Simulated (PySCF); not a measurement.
States of one metal complex from SC-NEVPT2 in the d shell, PySCF, above the ground state:

```
2S+1  degeneracy  energy / cm⁻¹  f (electric dipole)
   3           3              0                    –
   1           3           9629                    –
   1           2           9759                    –
   1           1          21756                    –
   3           3          32215                    0
   3           3          39909                    0
   1           3          42673                    –
   1           3          45603                    –
   3           1          65407                    0
   1           2          76498                    –
   1           1          87064                    –
```

Question: Which of these complexes, all computed at model or optimised geometries, gave the data?
A. [MnO4]3- (d2, tetrahedral)
B. [V(CN)6]3- (d2, octahedral)
C. TiBr2 (d2, linear)
D. V(OH)3 (d2, trigonal planar)

Answer: B. [V(CN)6]3- (d2, octahedral) has 3T1g, then 1T2g at 9629, 1Eg at 9759 cm⁻¹ (NEVPT2). The others: [MnO4]3- (d2, tetrahedral) has 3A2, then 1E at 11959, 3T2 at 19640 cm⁻¹ (NEVPT2); V(OH)3 (d2, trigonal planar) has a 2S+1 = 3 state (77 % 3F), then a 2S+1 = 3 state (83 % 3F) at 3308, a 2S+1 = 3 state (76 % 3F) at 3505 cm⁻¹ (NEVPT2); TiBr2 (d2, linear) has 3Δg, then 3Φg at 2693, 3Σg- at 3119 cm⁻¹ (NEVPT2).

The d shell alone is too small an active space for [V(CN)6]3- (an active orbital has only 0.69 squared overlap with the free ion's shell): its levels, fitted parameters, g values and moments show what this model gives and aren't sound predictions.

The d shell alone is too small an active space for [MnO4]3- (an active orbital has only 0.61 squared overlap with the free ion's shell): its levels, fitted parameters, g values and moments show what this model gives and aren't sound predictions.

On [V(CN)6]3-: The ground state is orbitally degenerate in this regular structure, which would distort (Jahn–Teller). NEVPT2 lifts 3T2g from 26993 to 32215 cm⁻¹; on the d shell alone it tends to overshoot states that fill the eg-type orbitals. NEVPT2 on the d shell alone tends to put d–d bands too high for such charged or covalently bound ions.

Cost: 4 timed runs behind this (inputs of 3 to 13 atoms) took 4.3 to 24 s of wall time each, on one thread of various AMD EPYC and Arm Neoverse processors. The hosts were shared with other jobs, which can slow a run.
